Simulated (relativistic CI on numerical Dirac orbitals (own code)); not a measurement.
# Slater and spin-orbit integrals, Cf XXVIII

Computed by Dirac-Coulomb-Breit CI, KLI orbitals optimised for each configuration, a model potential for QED, unscaled Slater integrals (own radial code, finite nucleus).

Slater integrals F^k, G^k are unscaled and averaged over j, outside the closed core [Kr] 4d10 4f14; ζ comes from projecting the Hamiltonian with its Breit term on Σ l·s of the shell.

- 5s2 5p6 5d3: F^2(5d,5d) = 154400, F^4(5d,5d) = 106930, ζ(5d) = 53877 cm⁻¹; <r>(5d) = 0.6759, <r^2>(5d) = 0.5131 (bohr units).
- 5s2 5p6 5d2 5f: F^2(5d,5d) = 154400, F^4(5d,5d) = 106920, ζ(5d) = 54066, F^2(5d,5f) = 144690, F^4(5d,5f) = 98975, G^1(5d,5f) = 179230, G^3(5d,5f) = 115200, G^5(5d,5f) = 84311, ζ(5f) = 8667.6 cm⁻¹; <r>(5d) = 0.6757, <r^2>(5d) = 0.5129, <r>(5f) = 0.7359, <r^2>(5f) = 0.6135 (bohr units).
- 5s2 5p5 5d4: ζ(5p) = 526890, F^2(5d,5d) = 154490, F^4(5d,5d) = 106990, F^2(5p,5d) = 159670, G^1(5p,5d) = 197790, G^3(5p,5d) = 126510, ζ(5d) = 54099 cm⁻¹; <r>(5p) = 0.6166, <r^2>(5p) = 0.4257, <r>(5d) = 0.6754, <r^2>(5d) = 0.5124 (bohr units).

(1) Give the Racah parameters of the d shell in 5s2 5p6 5d3.

Averages of the first 10 configurations, taken without configuration mixing, which lowers the lowest level and can move excited configurations by several eV; other configurations of the list can lie among them:

```json
{"Configuration": "5s2 5p6 5d3", "Parity": "even", "States": "120", "Average energy above the lowest level (eV)": "32.1"}
{"Configuration": "5s2 5p6 5d2 5f", "Parity": "odd", "States": "630", "Average energy above the lowest level (eV)": "191.9"}
{"Configuration": "5s2 5p5 5d4", "Parity": "odd", "States": "1260", "Average energy above the lowest level (eV)": "198.6"}
{"Configuration": "5s2 5p6 5d2 6s", "Parity": "even", "States": "90", "Average energy above the lowest level (eV)": "202.6"}
{"Configuration": "5s2 5p6 5d2 5g", "Parity": "even", "States": "810", "Average energy above the lowest level (eV)": "333.0"}
{"Configuration": "5s 5p6 5d4", "Parity": "even", "States": "420", "Average energy above the lowest level (eV)": "349.8"}
{"Configuration": "5s2 5p6 5d2 6p", "Parity": "odd", "States": "270", "Average energy above the lowest level (eV)": "265.5"}
{"Configuration": "5s2 5p6 5d 5f 6s", "Parity": "odd", "States": "280", "Average energy above the lowest level (eV)": "363.7"}
{"Configuration": "5s 5p6 5d3 5f", "Parity": "odd", "States": "3360", "Average energy above the lowest level (eV)": "508.7"}
{"Configuration": "5s2 5p6 5d 6s 6p", "Parity": "odd", "States": "120", "Average energy above the lowest level (eV)": "437.6"}
```

Results:

(1) B = F²/49 − 5F⁴/441 = 1939 cm⁻¹ and C = 35F⁴/441 = 8486 cm⁻¹.

The run behind this took 4 s of wall time on one thread of Intel Xeon Platinum 8375C (Ice Lake). The host was shared, so the time is rough.
